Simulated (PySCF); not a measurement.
Rigid-rotor lines calculated for a species of formula C5H6F2 (commonest isotopes; PySCF 2.14.0, PBE0-D3(BJ)/def2-SVP geometry optimisation, gas phase), labelled J(Ka,Kc):

```json
{"transition": "2(1,2) ← 1(1,1)", "MHz": "7705.9"}
{"transition": "1(1,1) ← 0(0,0)", "MHz": "6188.5"}
{"transition": "1(0,1) ← 0(0,0)", "MHz": "3915.2"}
{"transition": "2(1,1) ← 1(1,0)", "MHz": "7954.8"}
{"transition": "2(0,2) ← 1(0,1)", "MHz": "7825.4"}
```

(1) Find the rotational constants.

(2) What moments of inertia, asymmetry and inertial defect follow?

(3) Which dipole components do these lines need?

(4) Predict further lines from these constants: 2(0,2) ← 1(1,1); 1(1,0) ← 1(0,1); 2(2,0) ← 1(1,0); 2(2,1) ← 2(1,2); 1(1,0) ← 0(0,0); 2(1,1) ← 1(0,1); 2(2,0) ← 1(1,1); 2(2,0) ← 2(1,1); 2(1,1) ← 2(1,2).

(5) Which structure gave them?

Results:

(1) 1(0,1) ← 0(0,0) is B + C, 2(1,1) ← 1(1,0) is 3B + C and 2(1,2) ← 1(1,1) is B + 3C, so B − C is half the difference of the last two, 124.5 MHz. 1(1,1) ← 0(0,0) is A + C. A = 4293.2, B = 2019.8, C = 1895.4 MHz.

(2) I = 505379 MHz·u·Å² over each constant: Ia = 117.72, Ib = 250.21, Ic = 266.64 u·Å²; κ = (2B − A − C)/(A − C) = -0.896 (asymmetric top); Δ = Ic − Ia − Ib = -101.29 u·Å².

(3) μa and μb (a-type: ΔKa even, ΔKc odd; b-type: both odd). The calculation gives |μa| = 0.94 D, |μb| = 0.42 D, |μc| = 1.68 D.

(4) 
| transition | MHz | type | branch |
| --- | --- | --- | --- |
| 2(1,1) ← 2(1,2) | 373 | a | Q |
| 1(1,0) ← 1(0,1) | 2398 | b | Q |
| 2(0,2) ← 1(1,1) | 5552 | b | R |
| 1(1,0) ← 0(0,0) | 6313 | c | R |
| 2(2,0) ← 2(1,1) | 6825 | b | Q |
| 2(2,1) ← 2(1,2) | 7193 | b | Q |
| 2(1,1) ← 1(0,1) | 10353 | c | R |
| 2(2,0) ← 1(1,0) | 14780 | c | R |
| 2(2,0) ← 1(1,1) | 14904 | b | R |

(5) `CC(F)(F)C1=CC1`, point group C1. Three constants can't fix a structure by themselves; this is the one that was computed:
```
atom  x, y, z in Å
C1    -1.460   -0.128   -0.656
C2    -0.563   -0.242    0.550
F3    -1.008    0.608    1.517
F4    -0.648   -1.496    1.063
C5     0.859    0.071    0.268
C6     2.098   -0.298    0.186
C7     1.815    1.132   -0.178
H8    -2.493   -0.338   -0.344
H9    -1.155   -0.854   -1.421
H10   -1.405    0.886   -1.072
H11    2.856   -1.069    0.289
H12    2.087    1.939    0.521
H13    1.840    1.442   -1.235
```

The values belong to one conformer (point group C1) with, in the numbering `[CH3:1][C:2]([F:3])([F:4])[C:5]1=[CH:6][CH2:7]1`, C1–C2–C5–C6 -115°. No frequency check. Zero-point vibration and centrifugal distortion are left out. A rigid rotor knows nothing of internal rotation, which can split or shift real lines.

Hardware: one thread, Arm Neoverse V2 (aarch64), shared host with 96 logical CPUs at a one-minute load of 60. Cost: 1.8 min, 0.54 GiB resident at most. These figures are those of the optimisation.
